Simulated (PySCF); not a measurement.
Isomers of C2H8N2Si2.

All values: CAM-B3LYP/def2-SVPD (PySCF) at PBE0-D3(BJ)/def2-SVP geometries, gas phase, one conformer each. Core orbitals are frozen in the response; Δα² is half the sum of the squared differences of the principal polarisabilities.

**Question.** Rank by HOMO–LUMO gap, lowest first.
A. `[N:1]#[C:2][CH2:3][SiH2:4][SiH2:5][NH2:6]` with C2–C3–Si4–Si5 -59°, C3–Si4–Si5–N6 5°, Si4–Si5–N6–H 58° and -162°
B. `[CH2:1]=[CH:2][N:3]1[SiH2:4][NH:5][SiH2:6]1` with C1–C2–N3–Si4 180°
C. `[CH2:1]=[CH:2][SiH:3]1[NH:4][SiH2:5][NH:6]1` with C1–C2–Si3–N4 4°
D. `[CH:1]#[C:2][SiH2:3][NH:4][SiH2:5][NH2:6]` with C2–Si3–N4–Si5 70°, Si3–N4–Si5–N6 -18°, N4–Si5–N6–H -61° and 137°

**Answer.** B (7.73 eV), C (8.88 eV), A (9.16 eV), D (9.52 eV).

**Question.** Rank by HOMO energy, highest first.
A. `[N:1]#[C:2][CH2:3][SiH2:4][SiH2:5][NH2:6]` with C2–C3–Si4–Si5 -59°, C3–Si4–Si5–N6 5°, Si4–Si5–N6–H 58° and -162°
B. `[CH:1]#[C:2][SiH2:3][NH:4][SiH2:5][NH2:6]` with C2–Si3–N4–Si5 70°, Si3–N4–Si5–N6 -18°, N4–Si5–N6–H -61° and 137°
C. `[CH2:1]=[CH:2][N:3]1[SiH2:4][NH:5][SiH2:6]1` with C1–C2–N3–Si4 180°
D. `[CH2:1]=[CH:2][SiH:3]1[NH:4][SiH2:5][NH:6]1` with C1–C2–Si3–N4 4°

**Answer.** C (-7.36 eV), D (-8.53 eV), B (-8.72 eV), A (-8.87 eV).

**Question.** Rank by polarisability anisotropy Δα, lowest first.
A. `[N:1]#[C:2][CH2:3][SiH2:4][SiH2:5][NH2:6]` with C2–C3–Si4–Si5 -59°, C3–Si4–Si5–N6 5°, Si4–Si5–N6–H 58° and -162°
B. `[CH2:1]=[CH:2][SiH:3]1[NH:4][SiH2:5][NH:6]1` with C1–C2–Si3–N4 4°
C. `[CH2:1]=[CH:2][N:3]1[SiH2:4][NH:5][SiH2:6]1` with C1–C2–N3–Si4 180°

**Answer.** A (2.76 Å³), B (3.54 Å³), C (5.06 Å³).

All values together:

| SMILES | μ (D) | HOMO (eV) | LUMO (eV) | α (Å³) | Δα (Å³) | ΔSCF removal energy (eV) |
| --- | --- | --- | --- | --- | --- | --- |
| C#C[SiH2]N[SiH2]N | 1.11 | -8.72 | 0.80 | 13.18 | 3.60 | 9.42 |
| N#CC[SiH2][SiH2]N | 2.83 | -8.87 | 0.29 | 13.47 | 2.76 | 9.65 |
| C=CN1[SiH2]N[SiH2]1 | 1.73 | -7.36 | 0.37 | 13.24 | 5.06 | 8.01 |
| C=C[SiH]1N[SiH2]N1 | 0.67 | -8.53 | 0.35 | 12.74 | 3.54 | 9.19 |

Conformers: `[CH:1]#[C:2][SiH2:3][NH:4][SiH2:5][NH2:6]` with C2–Si3–N4–Si5 70°, Si3–N4–Si5–N6 -18°, N4–Si5–N6–H -61° and 137°; `[N:1]#[C:2][CH2:3][SiH2:4][SiH2:5][NH2:6]` with C2–C3–Si4–Si5 -59°, C3–Si4–Si5–N6 5°, Si4–Si5–N6–H 58° and -162°; `[CH2:1]=[CH:2][N:3]1[SiH2:4][NH:5][SiH2:6]1` with C1–C2–N3–Si4 180°; `[CH2:1]=[CH:2][SiH:3]1[NH:4][SiH2:5][NH:6]1` with C1–C2–Si3–N4 4°.

Cost: 4 timed runs behind this (TDDFT CAM-B3LYP/def2-SVPD; inputs of 14 atoms) took 65 s to 3.4 min of wall time each, on one thread of Arm Neoverse V1 or Arm Neoverse V2. The hosts were shared with other jobs.
